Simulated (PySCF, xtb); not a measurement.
CH₃BiBr₂, SMILES [CH3][Bi]([Br])[Br].

xtb with GFN2-xTB at its own geometry gives an orbital gap of 5.14 eV and a dipole moment of 8.42 D.

The structure is a stationary point at PBE-D3(BJ)/def2-SVP. The structure was generated by enumeration; whether it is a known compound was not checked. The def2 effective core potentials stand for the cores of Bi; spin–orbit coupling is left out.

Problem. What does PBE0/def2-TZVP run with PySCF give? (The exact figures need the calculation; the answer reports its results.)

Solution. gap 5.16 eV (levels -7.57 and -2.41 eV), dipole 3.95 D.
